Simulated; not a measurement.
Reactions of `[CH3][Ge]([F])([F])[F]`.

Gas-phase electronic energies from the program, PBE0-D4/def2-TZVP geometries. CCSD(T)/CBS adds triple-zeta CCSD(T) − MP2 to the extrapolated MP2 energy (def2 sets, frozen cores). Double bonds are as drawn, so ΔE can hold a change between cis and trans. Elements past krypton have def2 core potentials. For Ge, Sn outer-core shells are correlated without core-valence functions, which leaves a few kJ/mol of doubt a bond. Scalar relativity is left out up to krypton. Each species was taken in one conformer, which may not be the lowest.

**Question.** Order these by ΔE at CCSD(T)/CBS, lowest first. (An estimate is asked.)
A. `[CH3][Ge]([F])([F])[F]` + `N[SiH2]O[SiH](N)F` → `[CH3][GeH]([F])[F]` + `N[SiH2]O[Si](N)(F)F`
B. `[CH3][Ge]([F])([F])[F]` + `C#C/C=C/C` → `[CH3][Ge]([CH3])([F])[F]` + `C#C/C=C/F`
C. `[CH3][Ge]([F])([F])[F]` + `NBOCF` → `CNBOCF` + `[F][GeH]([F])[F]`
D. `[CH3][Ge]([F])([F])[F]` + `CC(Cl)CCl` → `[F][Ge]([F])([F])[Cl]` + `CCC(C)Cl`
E. `[CH3][Ge]([F])([F])[F]` + `C#CCOC=O` → `C#[C][Ge]([F])([F])[F]` + `CCOC=O`
F. `[CH3][Ge]([F])([F])[F]` + `[SH][SnH2][Cl]` → `C[S][SnH2][Cl]` + `[F][GeH]([F])[F]`
G. `[CH3][Ge]([F])([F])[F]` + `CC(C)(C)CS` → `C[C](C)(C)[Ge]([F])([F])[F]` + `CCS`
H. `[CH3][Ge]([F])([F])[F]` + `FB1CB1Cl` → `[CH3][Ge]([F])([F])[Cl]` + `FB1CB1F`

**Answer.** A (-86.9 kJ/mol), D (-58.3 kJ/mol), H (-32.8 kJ/mol), E (+4.1 kJ/mol), G (+16.5 kJ/mol), F (+70.8 kJ/mol), C (+96.9 kJ/mol), B (+116.7 kJ/mol).

Largest T1 diagnostic: 0.015, for `C#CCOC=O`.

Wall-clock times of runs on species here (5 to 18 atoms): PBE0-D4/def2-TZVP relaxation (24 runs), 5.5 s to 1.9 min each on 2 to 4 threads, plus one NVIDIA H100 GPU for 5 of the runs; PBE0-D4/def2-TZVP vibrational analysis (16 runs), 39 s to 5.9 min each on 2 to 4 threads. They ran on various AMD EPYC, Arm Neoverse and Intel Xeon processors (where recorded). Some hosts and some GPUs were shared with other jobs. The program was a development build.
